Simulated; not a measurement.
Correlation energies from several functionals, in hartree. Species: Bi [Hg] 6p3; Sr [Kr] 5s2; Ra2+ [Rn]. Calculated with a radial shooting solver on a logarithmic mesh with Libxc functionals: non-relativistic Kohn-Sham, LDA (Slater exchange, Perdew-Wang correlation), spin-polarised, spherical densities, point nucleus. Every spin shell is full or empty, so the densities are truly spherical. Functionals are evaluated on that one density, not self-consistently.

functional,Bi,Sr,Ra2+
PW92,-8.6279,-3.4412,-9.1253
VWN5,-8.6632,-3.4563,-9.1614
PZ,-8.6341,-3.4396,-9.1362
Wigner,-4.4171,-1.9977,-4.6659
Chachiyo,-8.5334,-3.3925,-9.0292
PBEsol,-5.6969,-2.1131,-6.0310
LYP,-4.4773,-1.8359,-4.7189
AM05,-8.1364,-3.1804,-8.6123
OP (B88),-4.3862,-1.7665,-4.6359
TPSS,-5.0859,-1.8517,-5.3915
revTPSS,-5.1296,-1.8815,-5.4351

Time and hardware: 3 timed runs behind this needed 0.18 to 0.28 s of wall time each, on one thread (processor not recorded).
